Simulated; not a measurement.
# Four-centre ligand exchange

Start structure (CH$_{8}$OSn, singlet), relaxed at PBE0-D4/def2-TZVP:

```csv
atom,x (Å),y (Å),z (Å)
Sn1,-0.7854,1.5336,0.6732
O2,-0.3814,-0.0176,1.8218
H3,-1.8586,0.8981,-0.4782
H4,-1.5009,2.7410,1.6496
H5,0.6740,2.0917,-0.0174
H6,0.5277,-1.4256,-0.1804
C7,0.7429,-1.4910,-1.2474
H8,0.1342,0.2116,2.5977
H9,1.3021,-2.4037,-1.4526
H10,1.3367,-0.6304,-1.5575
H11,-0.1914,-1.5078,-1.8088
```

The step: SnH₄O ([OH][SnH3]) + CH₄ → CH₆Sn ([CH3][SnH3]) + H₂O; bonds formed: Sn1–C7, O2–H6; bonds broken: Sn1–O2, H6–C7. Program: an electronic-structure code. Basis: def2-TZVPP and def2-QZVPP. Cores are frozen in the correlated methods. Filled d shells of the heavier atoms are correlated. Core potentials replace the inner electrons of the atoms past krypton. The def2 sets are not built for correlating such inner shells, so the correlated values are less sure here. Extrapolation: Hartree–Fock as exp(−7.88 √X), correlation as X^−2.97. Energies below are by CCSD(T) at an estimated basis limit (MP2 extrapolated from triple and quadruple zeta, plus CCSD(T) − MP2 in triple zeta).

What are the electronic barrier and the energy of the step, from the start structure to the end structure? (An estimate is asked for; the value comes from the calculation.)

By the calculation: Barrier 50.51 kcal/mol; step energy 6.85 kcal/mol (uphill); reverse barrier, their difference, 43.66 kcal/mol. Barrier and step energy count from the start structure, the reverse barrier from the end structure.

The saddle point: One imaginary mode of 1259i cm⁻¹.
```
  pair  start (Å)  saddle (Å)  end (Å)
Sn1–C7       3.90        2.52     2.13
 O2–H6       2.61        1.16     0.96
Sn1–O2       1.97        2.20     3.27
 H6–C7       1.09        1.46     3.96
```

Zero-point energy (harmonic, PBE0-D4): ZPE is 49.46 kcal/mol at the start and 47.55 kcal/mol at the saddle, so the barrier goes from 50.51 to 48.59 kcal/mol.

No T1 diagnostic of these runs exceeds 0.014.

Labels in which every atom is bracketed show which atoms are joined, not bond orders.

For scale, one of the runs: CCSD(T)/def2-TZVPP, 224 basis functions, launched by `dft run in.yaml --threads 4 --pin off --events-out ev --progress --plain --max-ram 9574MiB`. Time: 2.4 min of wall clock on 4 CPU threads of an Intel Xeon; the host was shared. Peak host memory: 4.1 GiB.
